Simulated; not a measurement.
Hs17+, 91 electrons, occupied as [Rn] 5f2 6d1 7s2 (not the ground configuration).

Method: scalar-relativistic Kohn-Sham, LDA (Slater exchange, Perdew-Wang correlation), spin-polarised, spherical densities, finite nucleus; open shells are filled with parallel spins first (spin-orbit coupling, left out, can overturn this in heavy ions); Fermi nuclear charge, rms radius 5.97 fm (estimated from 0.836 A^(1/3) + 0.57 fm); computed with a radial shooting solver on a logarithmic mesh with Libxc functionals.

Energy parts (hartree):
total: -42385.8863
kinetic: 54459.5978
electron-nucleus: -110089.0390
Hartree: 13840.0268
exchange-correlation: -596.4719

Orbitals (lengths in bohr, moments of r in powers of bohr; r(max) is where P^2 peaks; r(90%) holds 90 % of the orbital's charge):
orbital	occ.	eigenvalue (hartree)	r(90%)	<1/r>	r(max)
1s up	1	-6410.262	0.0199	170.4	0.005810
1s down	1	-6410.261	0.0199	170.4	0.005810
2s up	1	-1294.763	0.0696	40.27	0.03685
2s down	1	-1294.757	0.0696	40.27	0.03685
2p up	3	-1001.884	0.0717	29.83	0.03348
2p down	3	-1001.878	0.0717	29.83	0.03348
3s up	1	-355.3794	0.169	14.49	0.1060
3s down	1	-355.3538	0.169	14.49	0.1060
3p up	3	-276.7716	0.185	11.65	0.1134
3p down	3	-276.7441	0.185	11.65	0.1133
3d up	5	-225.1473	0.175	10.55	0.09361
3d down	5	-225.1231	0.175	10.55	0.09361
4s up	1	-110.6349	0.350	6.364	0.2347
4s down	1	-110.6144	0.350	6.364	0.2347
4p up	3	-85.07431	0.391	5.280	0.2595
4p down	3	-85.05469	0.391	5.280	0.2595
4d up	5	-65.39931	0.412	4.742	0.2619
4d down	5	-65.37730	0.412	4.743	0.2619
4f up	7	-46.65662	0.405	4.399	0.2208
4f down	7	-46.62837	0.405	4.400	0.2208
5s up	1	-38.85516	0.673	3.047	0.4673
5s down	1	-38.78131	0.673	3.050	0.4671
5p up	3	-30.13569	0.766	2.562	0.5276
5p down	3	-30.05120	0.766	2.564	0.5274
5d up	5	-22.75879	0.857	2.238	0.5748
5d down	5	-22.67075	0.857	2.239	0.5746
5f up	2	-15.73486	0.980	1.919	0.6197
5f down	0	-15.64644	0.981	1.919	0.6195
6s up	1	-16.61649	1.23	1.565	0.8781
6s down	1	-16.53996	1.23	1.564	0.8782
6p up	3	-13.51327	1.41	1.331	1.005
6p down	3	-13.44352	1.41	1.329	1.005
6d up	1	-10.71003	1.62	1.149	1.143
6d down	0	-10.64878	1.62	1.146	1.145
7s up	1	-9.01410	2.06	0.9056	1.538
7s down	1	-8.97562	2.07	0.9019	1.542

The highest occupied level is 7s down at -244.24 eV. The configuration is held as typed, so some empty levels lie below it. The spin density at the nucleus is -25.29 e/bohr^3 (1s -1.18, 2s -13.96, 3s -31.60, 4s 22.97, 5s -80.95, 6s 29.62, 7s 49.82). The density falls to 0.001 e/bohr^3 at r = 2.62 bohr.

Timing: the run behind this took 0.33 s (wall time) on one thread (processor not recorded).
